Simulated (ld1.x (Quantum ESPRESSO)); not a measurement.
# PBEsol ultrasoft dataset for samarium, scalar-relativistic all-electron reference.

ld1.x (Quantum ESPRESSO) 7.5 input, shortened:

```
&input
   title='Sm', zed=62., rel=1, dft='PBESOL', iswitch=3,
   config='[Xe] 4f6 5d0 6s2 6p0'
 /
 &inputp
   pseudotype=3, tm=.true., lloc=-1, rcloc=1.40,
   nlcc=.true., rcore=0.85,
   which_augfun='PSQ', rmatch_augfun=0.55
 /
8
6S  1  0   2.00   0.00  3.45  4.35  0.0
6S  1  0   0.00   0.45  3.45  4.35  0.0
6P  2  1   0.00   0.00  4.00  4.70  0.0
6P  2  1   0.00   4.35  4.00  4.70  0.0
5D  3  2   0.00   0.00  3.45  4.40  0.0
5D  3  2   0.00   2.85  3.45  4.40  0.0
4F  4  3   6.00   0.00  0.80  1.05  0.0
4F  4  3   0.00   2.80  0.80  1.05  0.0
 &test
   configts(1)='4f6 5d0 6s2 6p0'
 /
```

(1) Does this generation succeed?

Results:

(1) No. ld1.x (Quantum ESPRESSO) 7.5 stopped with "find_q: problem finding q": no Bessel wave vectors were found that match the logarithmic derivative at the chosen radius.

Timing: the calculation behind this lasted 0.16 s of wall time on one thread (processor not recorded).
